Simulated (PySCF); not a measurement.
Isomers of C6H12N (doublet state), one GFN2-xTB conformer each. Single-point energies are computed at B3LYP/pcH-1 (PySCF, gas phase, no added dispersion term), electronic only. GFN2-xTB treats the open shell by occupation alone, and not every SCF solution was tested for stability.

```
                  SMILES  GFN2-xTB relative energy (kcal/mol)
       CCN1[CH]C[C@@H]1C                                  1.9
    [H]/N=C(\C)[CH]C(C)C                                  0.0
C[C@@H](N)[C@@H]1[CH]CC1                                 17.7
      C=C[C@](C)(N)[CH]C                                 27.0
           [CH2]CN1CCCC1                                  3.3
             CCN1CC[C]1C                                  0.7
```

Conformers: `[CH3:1][CH2:2][N:3]1[CH:4][CH2:5][C@@H:6]1[CH3:7]` (doublet state) with C1–C2–N3–C4 -62°, C2–N3–C4–C5 151°, N3–C4–C5–C6 -10°, C4–C5–C6–C7 125°, C2–N3–C6–C5 -151°; `[H]/[N:3]=[C:2](\[CH3:1])[CH:4][CH:5]([CH3:6])[CH3:7]` (doublet state) with C1–C2–C4–C5 178°, C2–C4–C5–C6 -105°; `[CH3:1][C@@H:2]([NH2:3])[C@@H:4]1[CH:5][CH2:6][CH2:7]1` (doublet state) with C1–C2–N3–H 63° and -177°, C1–C2–C4–C5 46°; `[CH2:1]=[CH:2][C@:3]([CH3:4])([NH2:5])[CH:6][CH3:7]` (doublet state) with C1–C2–C3–C4 144°, C2–C3–N5–H -177° and 64°, C2–C3–C6–C7 84°; `[CH2:1][CH2:2][N:3]1[CH2:4][CH2:5][CH2:6][CH2:7]1` (doublet state) with H–C1–C2–N3 158° and -27°, C1–C2–N3–C4 171°, C2–N3–C4–C5 168°, N3–C4–C5–C6 -26°, C4–C5–C6–C7 1°, C5–C6–C7–N3 24°; `[CH3:1][CH2:2][N:3]1[CH2:4][CH2:5][C:6]1[CH3:7]` (doublet state) with C1–C2–N3–C4 -70°, C2–N3–C4–C5 -147°, N3–C4–C5–C6 10°, C4–C5–C6–C7 -149°, C2–N3–C6–C5 145°.

What does B3LYP/pcH-1 give for the same structures?

```tsv
SMILES	B3LYP/pcH-1 E (Eh)	B3LYP/pcH-1 (kcal/mol)	GFN2-xTB (kcal/mol)	point group
[H]/N=C(\C)[CH]C(C)C	-290.59688	0.0	0.0	C1
[CH2]CN1CCCC1	-290.56305	21.2	3.3	C1
C=C[C@](C)(N)[CH]C	-290.56148	22.2	27.0	–
CCN1CC[C]1C	-290.55890	23.8	0.7	C1
CCN1[CH]C[C@@H]1C	-290.55526	26.1	1.9	C1
C[C@@H](N)[C@@H]1[CH]CC1	-290.54824	30.5	17.7	C1
```

Both levels put the same isomer lowest; measured from each level's own lowest isomer, the values differ by up to 24.2 kcal/mol (CCN1[CH]C[C@@H]1C: 1.9 against 26.1). As drawn, the highest has a four-membered ring, which the lowest lacks. Neighbours under 5.0 kcal/mol apart ([CH2]CN1CCCC1 and C=C[C@](C)(N)[CH]C; C=C[C@](C)(N)[CH]C and CCN1CC[C]1C; CCN1CC[C]1C and CCN1[CH]C[C@@H]1C; CCN1[CH]C[C@@H]1C and C[C@@H](N)[C@@H]1[CH]CC1) can change places with a better method, another conformer or zero-point energy.

Run times: 6 timed runs behind this (inputs of 19 atoms) needed 57 s to 2 min of wall time each (median 81 s), on one thread of various AMD EPYC and Arm Neoverse processors. The hosts were shared with other jobs.
